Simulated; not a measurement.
## One step, several reactants

Four-centre ligand exchange: in every member these bonds form or tighten: B–O, C–H; these break or loosen: B–C, H–O. Only the spectator groups change.

Gas-phase electronic energies, without zero-point energy, by CCSD(T) at an estimated basis limit (MP2 extrapolated from triple and quadruple zeta, plus CCSD(T) − MP2 in triple zeta); the program, def2-TZVPP and QZVPP, frozen cores, on PBE0-D4/def2-TZVP structures. Extrapolation: Hartree–Fock as exp(−7.88 √X), correlation as X^−2.97. All energies, in eV, count from the separated reactants, without counterpoise correction; the start and end structures are the complexes reached by relaxing down from the saddle, and deeper ones may exist. Brackets give SMILES, or, where every atom is bracketed, only which atoms are joined. Steps whose reference was doubtful or whose search ended elsewhere are left out.

| reactants | products | start structure | saddle | end structure | saddle by PBE0-D4/TZ |
| --- | --- | --- | --- | --- | --- |
| CH₃BF₂ ([CH3][B]([F])[F]) + H₂O | BHOF₂ ([OH][B]([F])[F]) + CH₄ | -0.222 | 1.293 | -1.268 | 1.039 |
| CH₅BO₂ ([CH3][B]([OH])[OH]) + H₂O | BH₃O₃ ([OH][B]([OH])[OH]) + CH₄ | -0.221 | ? | -1.298 | 1.471 |
| SiH₄O ([OH][SiH3]) + CH₅B ([BH2][CH3]) | BSiH₅O ([BH2][O][SiH3]) + CH₄ | -0.451 | 0.704 | -1.525 | 0.484 |
| CH₅B ([BH2][CH3]) + CH₄O ([CH3][OH]) | CH₅BO ([BH2][O][CH3]) + CH₄ | -0.669 | 0.631 | -1.642 | 0.417 |

Q: What is the height of the saddle for CH₅BO₂ ([CH3][B]([OH])[OH]) + H₂O? (An estimate is asked for; the value comes from the calculation.)

A: Computed: 1.712 eV relative to the separated reactants, the highest of the series; above its start structure the barrier is 1.712 − (-0.221) ≈ 1.933 eV.

Q: How do the PBE0-D4 saddles lie against the coupled-cluster estimate?

A: All lower, by 0.214 to 0.255 eV.

This is the kind of ligand exchange by which a precursor binds to a hydroxyl group, or is hydrolysed, in atomic layer deposition of oxides.

T1 diagnostic: at most 0.013.

For scale, one of the runs: CCSD(T)/def2-TZVPP, 261 basis functions, launched by `dft run in.yaml --threads 4 --pin off --events-out ev --progress --plain --max-ram 9574MiB`. The run took 3.3 min on 4 CPU threads of an Arm Neoverse N1 (shared host), with 6.2 GiB of host memory at its peak.
